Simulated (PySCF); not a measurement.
Molfile (atoms numbered from 1):
```
C5H8F4O
     RDKit          3D

 18 17  0  0  0  0  0  0  0  0999 V2000
    2.6583    0.2298   -0.4857 C   0  0  0  0  0  0  0  0  0  0  0  0
    1.4454    1.0820   -0.1672 C   0  0  0  0  0  0  0  0  0  0  0  0
    0.4633    0.4090    0.5802 O   0  0  0  0  0  0  0  0  0  0  0  0
   -0.2552   -0.5539   -0.1163 C   0  0  0  0  0  0  0  0  0  0  0  0
   -1.4424   -0.9728    0.7264 C   0  0  2  0  0  0  0  0  0  0  0  0
   -2.0232   -2.0618    0.1385 F   0  0  0  0  0  0  0  0  0  0  0  0
   -2.5212    0.0947    0.8605 C   0  0  0  0  0  0  0  0  0  0  0  0
   -3.5844   -0.4033    1.4888 F   0  0  0  0  0  0  0  0  0  0  0  0
   -2.0800    1.1384    1.5546 F   0  0  0  0  0  0  0  0  0  0  0  0
   -2.9213    0.5300   -0.3364 F   0  0  0  0  0  0  0  0  0  0  0  0
    3.0976   -0.1755    0.4383 H   0  0  0  0  0  0  0  0  0  0  0  0
    2.4105   -0.6145   -1.1472 H   0  0  0  0  0  0  0  0  0  0  0  0
    3.4240    0.8334   -0.9960 H   0  0  0  0  0  0  0  0  0  0  0  0
    0.9989    1.4821   -1.0999 H   0  0  0  0  0  0  0  0  0  0  0  0
    1.7400    1.9459    0.4473 H   0  0  0  0  0  0  0  0  0  0  0  0
    0.3290   -1.4725   -0.3168 H   0  0  0  0  0  0  0  0  0  0  0  0
   -0.6201   -0.1733   -1.0914 H   0  0  0  0  0  0  0  0  0  0  0  0
   -1.1084   -1.2332    1.7447 H   0  0  0  0  0  0  0  0  0  0  0  0
  1  2  1  0
  2  3  1  0
  3  4  1  0
  4  5  1  0
  5  6  1  0
  5  7  1  0
  7  8  1  0
  7  9  1  0
  7 10  1  0
  1 11  1  0
  1 12  1  0
  1 13  1  0
  2 14  1  0
  2 15  1  0
  4 16  1  0
  4 17  1  0
  5 18  1  1
M  END
```

Geometry: PBE0-D3(BJ)/def2-SVP; GIAO shifts from PySCF, gas phase, non-relativistic, averaged over equivalent atoms.

At PBE0/pcSseg-1 (210 basis functions, 99 s wall time on 1 thread of an Intel Xeon, shared host):
```csv
atoms,δ (ppm)
C7,128.2
C5,87.8
C2,68.1
C4,67.0
C1,14.1
O3,33.2
F8/F9/F10,-93.3
F6,-234.4
H18,4.41
H15,3.92
H16,3.91
H14,3.29
H17,3.21
H11/H12/H13,1.17
```

Referencing at the same level of theory: 13C (184.41 ppm) and 1H (31.27 ppm) against TMS; 17O (334.56 ppm) against H2O; CFCl3 for 19F (177.25 ppm).

Problem. Predict the values at CAM-B3LYP/pcSseg-1 on the same geometry.

Solution. 
```csv
atoms,δ at CAM-B3LYP/pcSseg-1,change
C7,130.3,+2.1
C5,90.0,+2.2
C2,68.6,+0.5
C4,68.1,+1.1
C1,14.4,+0.3
O3,34.7,+1.5
F8/F9/F10,-82.2,+11.1
F6,-225.4,+9.0
H18,4.44,+0.03
H15,3.92,+0.00
H16,3.91,+0.00
H14,3.29,+0.00
H17,3.24,+0.03
H11/H12/H13,1.20,+0.03
```

Referencing at the same level of theory: TMS for 13C (σ = 182.45 ppm) and 1H (σ = 31.33 ppm); H2O for 17O (σ = 338.55 ppm); 19F (σ = 189.10 ppm) vs CFCl3.

The largest change is at F8/F9/F10 (fluorine of a CF3 group). Cost: 210 basis functions, 2.1 min wall time on 1 thread of an Intel Xeon, shared host. The order of the carbon signals is the same at both levels.

Unscaled 19F shifts against computed CFCl3 carry errors that often reach 10 to 50 ppm. Experimental scales use liquid or dissolved standards, which lie at an offset from isolated H2O (liquid H2O: subtract about 36 ppm).
